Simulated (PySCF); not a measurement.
## SMILES C[SiH2][C@@H]1CN[Si@H]1[AsH2], C₃H₁₂AsNSi₂

Geometry (Å), atoms numbered from 1 in this order:
```xyz
19

C     2.388    0.935   -0.447
Si    1.618    0.217    1.131
C    -0.058   -0.574    0.767
C    -0.075   -1.694   -0.280
N    -1.280   -1.290   -0.978
Si   -1.403    0.292   -0.295
As   -3.516    0.702    0.578
H     2.530    0.169   -1.205
H     1.762    1.711   -0.878
H     3.359    1.372   -0.241
H     2.531   -0.797    1.683
H     1.431    1.291    2.119
H    -0.486   -0.942    1.702
H    -0.167   -2.702    0.137
H     0.810   -1.672   -0.926
H    -1.477   -1.682   -1.885
H    -0.834    1.402   -1.100
H    -3.143    2.124    0.880
H    -4.001    1.146   -0.772
```

Computed, not measured: TDDFT wB97X-D/def2-SVPD circular dichroism and optical rotation, one conformer, gas phase in PySCF. Geometry: GFN2-xTB.

The molecule is flexible and this is one conformer; a measurement averages over conformers. The calculation is non-relativistic, which matters for the atoms heavier than Zn.

Q: What are the CIP labels of the stereocentres?

A: C3 S, Si6 S.

Q: List the lowest 12 singlet excitations with oscillator and rotatory strengths.

A: Rotatory strengths R in 10⁻⁴⁰ esu² cm², velocity form and length form (origin at the centre of mass); f in length form.
```csv
state,E (eV),λ (nm),f,R (velocity),R (length),main
1,5.39,230,0.004,-31.1,-28.9,HOMO→LUMO 0.92
2,6.19,200,0.001,-1.1,-1.5,"HOMO→LUMO+1 0.49, HOMO−1→LUMO 0.30"
3,6.34,196,0.082,+84.0,+82.8,"HOMO→LUMO+1 0.31, HOMO−1→LUMO 0.28"
4,6.63,187,0.030,-21.8,-22.2,"HOMO→LUMO+2 0.51, HOMO−1→LUMO 0.17"
5,6.73,184,0.019,-14.6,-16.2,"HOMO→LUMO+3 0.54, HOMO−1→LUMO 0.14"
6,6.80,182,0.082,+7.9,+7.8,HOMO−2→LUMO 0.80
7,6.98,178,0.127,+4.1,+3.5,"HOMO→LUMO+6 0.34, HOMO→LUMO+4 0.12"
8,7.16,173,0.049,0.0,+1.6,"HOMO−1→LUMO+1 0.40, HOMO−2→LUMO+1 0.12"
9,7.30,170,0.260,+7.0,+7.8,"HOMO−1→LUMO+2 0.42, HOMO−2→LUMO+1 0.10"
10,7.49,166,0.052,+11.1,+10.9,"HOMO−2→LUMO+1 0.48, HOMO−1→LUMO+1 0.17"
11,7.50,165,0.014,+3.6,+3.9,"HOMO→LUMO+5 0.25, HOMO→LUMO+4 0.20"
12,7.60,163,0.029,+47.7,+49.6,"HOMO−1→LUMO+3 0.44, HOMO→LUMO+3 0.12"
```

For state 8 the two forms differ in sign, so the sign of R isn't settled.

Among the states computed, the strongest CD band (largest |R|) is state 3. The largest dissymmetry factor in size, g = 4R/(D+G), with D and G the electric and magnetic dipole strengths, is -0.055 for state 1 (velocity form, f = 0.005), among bands with |R| over 0.5. The mirror image has the same energies and oscillator strengths and all R with the opposite sign.

Cost: the PySCF run behind this (19 atoms in its input) took 3.3 min of wall time on one thread of Intel Xeon Platinum 8375C, with a peak memory of 1.2 GiB. The host was shared with other jobs, which can slow a run.
